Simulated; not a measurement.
**Ligand exchange: C2H4Cl2 + NaI → C2H4ClI + NaCl**

Species: C2H4Cl2 (1,1-dichloroethane) `CC(Cl)Cl`, singlet; NaI (Sodium Iodide), singlet; C2H4ClI `CC(Cl)I`, singlet; NaCl, singlet. The partners trade Cl for I: C–Cl and Na–I bonds give way to C–I and Na–Cl.

Shapes, held fixed at every level: PBE0-D4/def2-TZVP. Programs: an electronic-structure code. The zero-point and thermal change to 298 K, harmonic and unscaled (PBE0-D4/def2-TZVP), is -1.6 kJ/mol.

```
                level                    kind  ΔH(298 K) (kJ/mol)  less CCSD(T)/def2-TZVPP
     SPW92/def2-TZVPP                     LDA               +25.6                     +7.2
  B3LYP-D4/def2-TZVPP           global hybrid               +17.7                     -0.7
  BHLYP-D4/def2-TZVPP           global hybrid               +24.8                     +6.4
r2SCAN0-D4/def2-TZVPP           global hybrid               +27.3                     +8.9
   wB97M-V/def2-TZVPP  range-separated hybrid               +24.8                     +6.4
    B2PLYP/def2-TZVPP           double hybrid               +20.7                     +2.3
        CCSD/def2-SVP   coupled cluster or CI               +40.1                    +21.7
   CCSD(T)/def2-TZVPP   coupled cluster or CI               +18.4                      0.0
```

The highest level, CCSD(T)/def2-TZVPP, gives ΔH(298 K) = +18.4 kJ/mol; the levels span +17.7 to +40.1. The column of differences is taken from that level and isn't an error. No measured value is set beside it here. For atoms past krypton def2 sets carry core potentials with scalar relativity. Outer-core shells of I, Na are correlated, in sets that cover them unevenly.

Run times: 36 timed runs behind this (inputs of 2 to 8 atoms) took 0.15 s to 2 min of wall time each (median 2.8 s), on 2 to 4 threads of AMD EPYC 7R13 or Arm Neoverse V2 (where recorded). Among them: CCSD(T)/def2-SVP single point (4 runs), 0.15 to 3.7 s each; PBE0-D4/def2-TZVP vibrational analysis (4 runs), 4.3 s to 2 min each. Each time covers all that its run computed. Some hosts were shared, so the times are rough. The program was a development build.
